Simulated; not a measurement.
# Worked example: the barrier

An elementary step of CH₇BN₂, singlet (CH₇BN₂ ([CH3][NH][BH][NH2]) → CH₄BN ([BH][N][CH3]) + NH₃ (still joined by a long B–N bond); bonds formed: N2–H5; bonds broken: N3–H5; bonds weakened to dative contacts: B1–N2). “Start” is the structure reached by relaxing down from the saddle towards the reactants; PBE0-D4/def2-TZVP structures. The saddle:

```
atom    x (Å)    y (Å)    z (Å)
  B1   0.0745  -0.8537   0.3214
  N2   1.6437  -0.8353   0.2691
  N3  -0.1599   0.3950  -0.1451
  C4  -1.3653   1.1235  -0.3864
  H5   1.2390   0.2600  -0.1343
  H6  -0.5778  -1.7846   0.6931
  H7   2.1424  -0.8670   1.1506
  H8   2.0977  -1.4524  -0.3940
  H9  -2.2651   0.5458  -0.1413
 H10  -1.4385   1.4229  -1.4380
 H11  -1.3909   2.0459   0.2049
```

Computed with an electronic-structure code (basis: def2-TZVPP and def2-QZVPP); correlated methods freeze the cores.

Energies in eV:

| quantity | saddle | start |
| --- | --- | --- |
| Hartree–Fock, triple zeta (X = 3) | -4777.23623 | -4780.38903 |
| Hartree–Fock, quadruple zeta (X = 4) | -4777.46814 | -4780.63327 |
| MP2 correlation, X = 3 | -19.95716 | -19.23055 |
| MP2 correlation, X = 4 | -21.26710 | -20.54302 |
| CCSD(T) correlation, X = 3 | -21.63178 | -20.97229 |

Problem. Work out the barrier at the basis limit: extrapolate Hartree–Fock as E(X) = E∞ + A exp(−7.88 √X) and the MP2 correlation as E(X) = E∞ + B X^−2.97 (the exponents that Neese and Valeev fitted for def2-TZVPP and QZVPP), then add CCSD(T) − MP2 in triple zeta.

Solution. Each step is linear, so take the differences first (saddle − start): Hartree–Fock 3.15280 (X = 3) and 3.16513 (X = 4); MP2 correlation -0.72661 and -0.72408; CCSD(T) correlation -0.65949.
Two points give E∞ = E(4) + w [E(4) − E(3)], with w = 1/(exp(7.88 (2 − √3)) − 1) = 0.1377 for Hartree–Fock and w = 1/((4/3)^2.97 − 1) = 0.7407 for the correlation.
Hartree–Fock: 3.16513 + 0.1377 × 0.01233 = 3.1668 eV.
MP2 correlation: -0.72408 + 0.7407 × 0.00253 = -0.7222 eV.
CCSD(T) − MP2: -0.65949 − (-0.72661) = 0.0671 eV.
Sum: 3.1668 + (-0.7222) + 0.0671 = 2.5117 eV, or 57.92 kcal/mol. Plain CCSD(T) in triple zeta gives 2.4933 eV, so the larger basis shifts the result by 0.0184 eV.

No T1 diagnostic of these runs exceeds 0.015.

Labels in which every atom is bracketed show which atoms are joined, not bond orders.

For scale, one of the runs: CCSD(T)/def2-TZVPP, 222 basis functions, launched by `dft run in.yaml --threads 4 --pin off --events-out ev --progress --plain --max-ram 9574MiB`. Hardware: 4 CPU threads of an Arm Neoverse V1, shared host. Wall time 52 s; peak host memory 3.7 GiB.
